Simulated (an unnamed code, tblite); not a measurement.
Two members of one family (Same ligands, another metal), computed with the unnamed code in the gas phase. The two geometries come from different levels. HOMO and LUMO are taken over both spins. Singlets are spin-restricted. Names give formal oxidation states. The structures are stationary points that may keep the symmetry of their start. Remarks come from the PBE and PBE0 runs and from stability tests at other levels; not every state was tested.

First: trans-[Co(NH3)2(acac)2]+ (singlet, charge 1, r2SCAN-D4/def2-SVP geometry).

```xyz
37

Co   -0.0006   -0.0007   -0.0003
N     1.3234    1.2317    0.7194
H     1.8235    0.8364    1.5221
H     0.8705    2.0967    1.0272
H     2.0155    1.4629    0.0013
N    -1.3239   -1.2338   -0.7200
H    -1.8296   -0.8352   -1.5183
H    -2.0121   -1.4709    0.0001
H    -0.8691   -2.0946   -1.0349
O     0.6242    0.3403   -1.7453
C     0.0361    1.0866   -2.6040
C     0.6670    1.0953   -3.9649
C    -1.1046    1.8666   -2.3422
C    -1.6686    2.0141   -1.0609
C    -2.7924    2.9804   -0.8304
O    -1.2833    1.3788   -0.0169
H     0.1443    1.7580   -4.6645
H     1.7194    1.4106   -3.8770
H     0.6830    0.0692   -4.3678
H    -1.5206    2.4602   -3.1572
H    -3.0836    3.5089   -1.7458
H    -2.4921    3.7122   -0.0634
H    -3.6611    2.4406   -0.4213
O    -0.6254   -0.3417    1.7446
C    -0.0353   -1.0859    2.6043
C    -0.6689   -1.0960    3.9642
C     1.1080   -1.8631    2.3437
C     1.6679   -2.0134    1.0608
C     2.7937   -2.9776    0.8313
O     1.2821   -1.3802    0.0162
H    -0.1282   -1.7364    4.6728
H    -0.7168   -0.0679    4.3548
H    -1.7108   -1.4448    3.8779
H     1.5245   -2.4546    3.1592
H     3.0930   -3.4989    1.7491
H     3.6588   -2.4379    0.4138
H     2.4920   -3.7159    0.0721
```

```json
{"level": "PBE-D4/def2-SVP", "HOMO (eV)": "-8.31", "LUMO (eV)": "-6.26", "gap (eV)": "2.04"}
{"level": "PBE-D4/def2-TZVP", "HOMO (eV)": "-8.40", "LUMO (eV)": "-6.37", "gap (eV)": "2.03"}
{"level": "r2SCAN-D4/def2-TZVP", "HOMO (eV)": "-8.82", "LUMO (eV)": "-6.16", "gap (eV)": "2.65"}
{"level": "PBE0-D4/def2-SVP", "HOMO (eV)": "-9.97", "LUMO (eV)": "-5.04", "gap (eV)": "4.93"}
{"level": "PBE0-D4/def2-TZVP", "HOMO (eV)": "-9.99", "LUMO (eV)": "-5.04", "gap (eV)": "4.95"}
```

Metal–donor distances: 2 × N 1.95 Å, 4 × O 1.88 Å. The relaxed triplet lies at 0.83 eV (PBE0-D4/def2-TZVP) to 1.07 eV (PBE-D4/def2-TZVP) from the singlet. The relaxed quintet lies at 0.81 eV (PBE0-D4/def2-TZVP) to 1.40 eV (PBE-D4/def2-TZVP) from the singlet. Remarks: restricted SCF unstable in HF.

Second: trans-[Cr(NH3)2(acac)2]+ (quartet, charge 1, PBE-D4/def2-SVP geometry).

```xyz
37

Cr    0.0002    0.0001   -0.0010
N    -0.3412    0.0029    2.0661
H    -0.7885    0.8716    2.3963
H     0.5472   -0.1033    2.5774
H    -0.9536   -0.7819    2.3298
N     0.3403   -0.0032   -2.0682
H     0.7918   -0.8691   -2.3988
H     0.9489    0.7852   -2.3341
H    -0.5491    0.0978   -2.5781
O    -0.6850   -1.8188   -0.1230
C    -0.0100   -2.9116   -0.2540
C    -0.8296   -4.1550   -0.4643
C     1.4012   -2.9818   -0.1978
C     2.2327   -1.8817    0.1124
C     3.7160   -2.0674    0.2800
O     1.8036   -0.6756    0.2835
H    -0.2112   -5.0649   -0.5539
H    -1.5408   -4.2751    0.3795
H    -1.4517   -4.0393   -1.3762
H     1.8732   -3.9643   -0.3232
H     4.0353   -3.1150    0.1348
H     4.0172   -1.7285    1.2933
H     4.2547   -1.4141   -0.4369
O     0.6850    1.8181    0.1209
C     0.0100    2.9116    0.2550
C     0.8304    4.1539    0.4633
C    -1.4010    2.9802    0.2018
C    -2.2329    1.8816   -0.1104
C    -3.7159    2.0682   -0.2769
O    -1.8039    0.6771   -0.2855
H     0.2108    5.0611    0.5788
H     1.4751    4.0282    1.3579
H     1.5205    4.2886   -0.3960
H    -1.8720    3.9632    0.3303
H    -4.0354    3.1147   -0.1227
H    -4.2553    1.4084    0.4334
H    -4.0169    1.7381   -1.2935
```

Q: What does the change do? Estimate second minus first.

A: 
| level | Δ HOMO (eV) | Δ LUMO (eV) | Δ gap (eV) |
| --- | --- | --- | --- |
| PBE-D4/def2-SVP | 0.18 | -0.19 | -0.37 |
| PBE-D4/def2-TZVP | 0.30 | -0.11 | -0.41 |
| r2SCAN-D4/def2-TZVP | 0.19 | 0.01 | -0.19 |
| PBE0-D4/def2-SVP | 0.16 | -0.30 | -0.46 |
| PBE0-D4/def2-TZVP | 0.18 | -0.29 | -0.48 |

Metal–donor distances: 2 × N 2.09 Å, 4 × O 1.95 Å. Remarks: spin-contaminated (⟨S²⟩ up to 1.72) (doublet).

Time and hardware: timed runs behind this (inputs of 37 atoms) on AMD EPYC 7R13. Among them: PBE-D4/def2-SVP single point in the unnamed code (2 runs), 3.7 to 4.1 s each on one NVIDIA H100 GPU, with 2 threads; PBE0-D4/def2-SVP single point in the unnamed code (2 runs), 3.6 to 4.6 s each on one NVIDIA H100 GPU, with 2 threads; PBE-D4/def2-TZVP single point in the unnamed code (7 runs), 4.9 to 10 s each on one NVIDIA H100 GPU, with 2 threads; PBE0-D4/def2-TZVP single point in the unnamed code (6 runs), 4.6 to 24 s each on one NVIDIA H100 GPU, with 2 threads; PBE-D4/def2-SVP relaxation in the unnamed code, 31 s on one NVIDIA H100 GPU, with 2 threads; r2SCAN-D4/def2-SVP relaxation in the unnamed code, 38 s on one NVIDIA H100 GPU, with 2 threads. This isn't a like-for-like benchmark. The hosts and some GPUs were shared with other jobs. The unnamed code was a development build.
